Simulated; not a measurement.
`CO[Si](F)(Cl)Cl` + `[F][SnH]([F])[SiH3]` → `[CH3][Sn]([F])([F])[SiH3]` + `O[Si](F)(Cl)Cl`  (formal exchange of groups at a C–O bond)

Isolated molecules relaxed with PBE0-D4/def2-TZVP; ΔE leaves out vibrations. CBS: MP2 limit from def2 TZ/QZ plus the TZ coupled-cluster correction, frozen cores. DFT in def2-TZVPP. B3LYP here is the variant with VWN-RPA as its local correlation; programs differ in this. Elements past krypton have def2 core potentials. For Sn outer-core shells are correlated without core-valence functions, which leaves a few kJ/mol of doubt a bond. One conformer a species, not always the lowest.

CCSD(T)/CBS gives -99.9 kJ/mol.

Problem. Another level gave -92.4 kJ/mol. Which?
A. PBE0-D4/def2-TZVPP
B. MP2/def2-TZVPP
C. HF/def2-TZVPP
D. B3LYP-D4/def2-TZVPP

Solution. A. PBE0-D4 -92.4, MP2/def2-TZVPP -104.7, B3LYP-D4 -86.8, HF/def2-TZVPP -76.7 kJ/mol.

Largest T1 diagnostic among the species: 0.014.

In def2-TZVPP, CCSD(T) changes the Hartree–Fock value by −18.8 kJ/mol (the triples alone add −2.0 kJ/mol) and MP2 changes it by −28.0 kJ/mol.

CCSD(T)/CBS has its own doubt, a few kJ/mol and more with outer-core shells, so smaller differences from it don't rank the levels.

Wall times of runs on species here (6 to 11 atoms): PBE0-D4/def2-TZVPP single point (4 runs), 2 to 5 s each; PBE0-D4/def2-TZVP vibrational analysis (3 runs), 83 s to 1.9 min each. They ran on 2 to 4 threads of AMD EPYC 7R13 or Intel Xeon Platinum 8175M (where recorded). Some hosts were shared, so the times are rough. The program was a development build.
